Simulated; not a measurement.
Reactions of C3H5AlF2, SMILES `F[CH2][Al]1[CH2][CH]1F`.

Program: an electronic-structure code. Geometries: PBE0-D4/def2-TZVP. ΔE: electronic, gas phase. CCSD(T)/CBS adds triple-zeta CCSD(T) − MP2 to the extrapolated MP2 energy (def2 sets, frozen cores). This one scheme is used for every species. Functionals use def2-TZVPP. Each species was taken in one conformer, which may not be the lowest.

| reaction | r2SCAN-D4 (kJ/mol) | ωB97X-V (kJ/mol) | B2PLYP (kJ/mol) | CCSD/CBS(def2) (kJ/mol) | CCSD(T)/CBS(def2) (kJ/mol) |
| --- | --- | --- | --- | --- | --- |
| `F[CH2][Al]1[CH2][CH]1F` + `N=C=O` → `F[CH]1[CH2][AlH]1` + `O=C=NCF` | 23 | 17 | 21 | 23 | 24 |
| `F[CH2][Al]1[CH2][CH]1F` + `NBO` → `NBOCF` + `F[CH]1[CH2][AlH]1` | 21 | 14 | 20 | 21 | 22 |
| `F[CH2][Al]1[CH2][CH]1F` + `C=CCO` → `[OH][Al]1[CH2][CH]1F` + `C=CCCF` | -211 | -210 | -215 | -220 | -218 |
| `F[CH2][Al]1[CH2][CH]1F` + `[SiH3]SS` → `F[CH]1[CH2][Al]1[SiH3]` + `FCSS` | 32 | 36 | 40 | 42 | 40 |

Largest T1 diagnostic: 0.018, for `N=C=O`.

Wall times of runs on species here: PBE0-D4/def2-TZVP vibrational analysis (9 runs), 16 s to 5.2 min each. They ran on 2 to 4 threads of various AMD EPYC and Arm Neoverse processors (where recorded). Some shared hosts; development build.
